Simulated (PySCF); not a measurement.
C7H8.
SMILES with atom numbers: `[CH2:1]1[C@H:2]2[C@@H:3]3[C@H:4]2[C@@H:5]2[C@H:6]1[C@H:7]32` (hydrogens: H8, H9 on C1; H10 on C2; H11 on C3; H12 on C4; H13 on C5; H14 on C6; H15 on C7)

Geometry (PBE0-D3(BJ)/def2-SVP, Å), atoms numbered from 1 in this order:
```xyz
15
C7H8 angstrom
C      1.5291   -0.0770    0.1122
C      0.5218   -1.0946   -0.3643
C     -0.7974   -0.9122    0.3459
C     -0.6291   -0.4174   -1.0675
C     -0.5886    1.0351   -0.5542
C      0.5818    1.0623    0.3984
C     -0.7571    0.5402    0.8592
H      2.2674    0.1777   -0.6657
H      2.0669   -0.4110    1.0146
H      0.8184   -2.0975   -0.6798
H     -1.4123   -1.7268    0.7299
H     -1.0886   -0.7747   -1.9896
H     -1.0132    1.9144   -1.0396
H      0.9333    2.0248    0.7771
H     -1.3378    0.9622    1.6801
```

Level of theory: core-valence-separated Tamm–Dancoff BHandHLYP/aug-pcX-1 (pcseg-1 on H) in PySCF, non-relativistic, gas phase, PBE0-D3(BJ)/def2-SVP geometry. Absolute energies from this functional tend to lie a few eV below measured edges; no shift was applied.

Question: What does the C 1s absorption edge look like?

Answer: 
| E (eV) | f | core hole on | main final orbital |
| --- | --- | --- | --- |
| 285.57 | 0.0133 | C1 | LUMO (46 %) |
| 285.81 | 0.0213 | C2/C6 | LUMO (2 roots, f summed) |
| 285.83 | 0.0681 | C3/C4/C5/C7 | LUMO (4 roots, f summed) |
| 286.09 | 0.0205 | C1 | LUMO+7 (43 %) |
| 286.17 | 0.1104 | C3/C4/C5/C7 | spread (4 roots, f summed) |
| 286.47 | 0.0747 | C2/C6 | spread (2 roots, f summed) |
| 286.70 | 0.0022 | C1 | LUMO+2 (67 %) |
| 286.89 | 0.0010 | C1 | LUMO (48 %) |
| 286.91 | 0.0301 | C3/C4/C5/C7 | LUMO+2 (4 roots, f summed) |
| 286.95 | 0.0069 | C2/C6 | LUMO+3 (2 roots, f summed) |
| 287.03 | 0.0027 | C3/C4/C5/C7 | LUMO (4 roots, f summed) |
| 287.03 | 0.0142 | C2/C6 | LUMO+1 (2 roots, f summed) |

The first line with a tenth or more of the strongest one's intensity is at 285.57 eV (f = 0.013), with the hole on C1 (ring CH2 carbon). The strongest listed is at 286.17 eV (f = 0.110, sum of 4; C3/C4/C5/C7).

Roots within 0.03 eV whose holes lie on the same, on equivalent or on shared atoms are summed into one line, and the highest roots are left out, as the search may have cut off their partners. Final orbitals are the ground state's empty Kohn–Sham orbitals.

Question: What is the summed oscillator strength of the listed C K lines, and their intensity-weighted mean energy?

Answer: Σf = 0.365 over 12 lines from 285.57 to 287.03 eV; the weighted mean is 286.24 eV. The strongest line holds 30 % of the sum.

The list ends where the root search ended, not at a threshold.

Cost: the PySCF run behind this (15 atoms in its input) took 39 s (wall time) on one thread (processor not recorded).
